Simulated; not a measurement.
Coulomb parameter of the 5f shell of the nobelium ion No3+ in the model configuration [Rn] 5f11.5 7p1.5, as a second difference U = [E(n + 0.25) + E(n - 0.25) - 2 E(n)] / (0.25)^2 with all orbitals relaxed. "Bare": the charge of the atom changes with n. "Screened": the 7p shell takes up the change at fixed total charge, which measures U(5f,5f) + U(7p,7p) - 2 U(5f,7p). Calculated with a radial shooting solver on a logarithmic mesh with Libxc functionals: scalar-relativistic Kohn-Sham, BLYP, spin-unpolarised, spherical densities, point nucleus. Estimate both.

Answer. U(bare) = 17.276 eV, U(screened by 7p) = 7.237 eV, against the Slater integral F0(5f,5f) = 25.620 eV with frozen orbitals.

Cost: 5 timed runs behind this needed 0.26 to 0.27 s of wall time each (median 0.26 s), on one thread (processor not recorded).
